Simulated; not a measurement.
Program: an electronic-structure code.

Input file:

```yaml
crystal:
  periodic: [false, false, false]
  atoms:
    - { symbol: B, position_ang: [-0.016551, 0.585013, -0.251315] }
    - { symbol: H, position_ang: [-0.023485, 0.97154, 0.873122] }
    - { symbol: F, position_ang: [1.103532, 0.417052, -0.896751] }
    - { symbol: F, position_ang: [-1.129755, 0.345189, -0.885889] }
    - { symbol: Br, position_ang: [0.097456, -2.872232, 1.226867] }
    - { symbol: H, position_ang: [0.133449, 0.685013, -0.251315] }
basis:
  gaussian: { orbitals: def2-SVP }
hamiltonian:
  xc: hf
neb:
  order_check: false
  images: 7
  f_tol: 0.05
  max_iterations: 8
  optimiser: fire
  climbing: true
  final_atoms:
    - { symbol: B, position_ang: [0.01994865, -0.59049669, -0.68763225] }
    - { symbol: H, position_ang: [-0.00126196, 0.30663101, 2.63460256] }
    - { symbol: F, position_ang: [1.11891702, 0.09244412, -0.76994817] }
    - { symbol: F, position_ang: [-1.11552938, 0.03313426, -0.74154431] }
    - { symbol: Br, position_ang: [0.07308439, -2.49228012, -0.49573508] }
    - { symbol: H, position_ang: [0.04084027, -0.43473257, 2.71945625] }
  initial_path: idpp
```

Launched with:

```bash
$ dft run input.yaml --threads 1 --pin off --max-ram 2048MiB --backend cpu --events-out ev --progress --plain --runs-dir out
```

Task: What happens when this is run, and what is wrong with the input?

Result: The last atom was typed 0.18 Å from the first. The program accepted the input, but its numbers aren't properties of this system. It did not converge within its limit.

```
WARN: NEB end point (image 0): max|allowed force component| = 1.384e3 eV/Å (the criterion of neb.relax_end_points is 1.000e-2). That is over neb.f_tol: it is no minimum, so the barrier can be far off. Relax it first
NEB end point (image 8): max|allowed force component| = 1.494e-2 eV/Å (the criterion of neb.relax_end_points is 1.000e-2)
NEB iter   1: max|band force component| = 5.059e1 eV/Å  barrier→ = 0.0000 eV  barrier← = 207.8279 eV  Δτ_max = 0.2000 Å  (373 SCF iters)
NEB iter   2: max|band force component| = 9.918e0 eV/Å  barrier→ = 0.0000 eV  barrier← = 207.8279 eV  Δτ_max = 0.1575 Å  (275 SCF iters)
NEB iter   3: max|band force component| = 1.208e1 eV/Å  barrier→ = 0.0000 eV  barrier← = 207.8279 eV  Δτ_max = 0.0497 Å  (266 SCF iters)
NEB iter   4: max|band force component| = 6.574e0 eV/Å  barrier→ = 0.0000 eV  barrier← = 207.8279 eV  Δτ_max = 0.0725 Å  (254 SCF iters)
NEB iter   5: max|band force component| = 6.082e0 eV/Å  barrier→ = 0.0000 eV  barrier← = 207.8279 eV  Δτ_max = 0.0226 Å  (262 SCF iters)
NEB iter   6: max|band force component| = 3.056e0 eV/Å  barrier→ = 0.0000 eV  barrier← = 207.8279 eV  Δτ_max = 0.0275 Å  (254 SCF iters)
NEB iter   7: max|band force component| = 2.899e0 eV/Å  barrier→ = 0.0000 eV  barrier← = 207.8279 eV  Δτ_max = 0.0114 Å  (259 SCF iters)
NEB iter   8: max|band force component| = 2.894e0 eV/Å  barrier→ = 0.0000 eV  barrier← = 207.8279 eV  Δτ_max = 0.0229 Å  (252 SCF iters)
Error: NEB band did not converge after 8 iterations: max|band force component| = 2.89e0 eV/Å (threshold 5.0e-2); raise `neb.max_iterations` in a new run, which can start from the last band evaluated (`neb.initial_path`, with `crystal.atoms` and `neb.final_atoms` set to its first and last images), …
```

The run behind this (6 atoms in its input) lasted 88 s of wall time on one thread of Arm Neoverse V1, with a peak memory of 0.16 GiB. The host was shared, and the program was a development build.
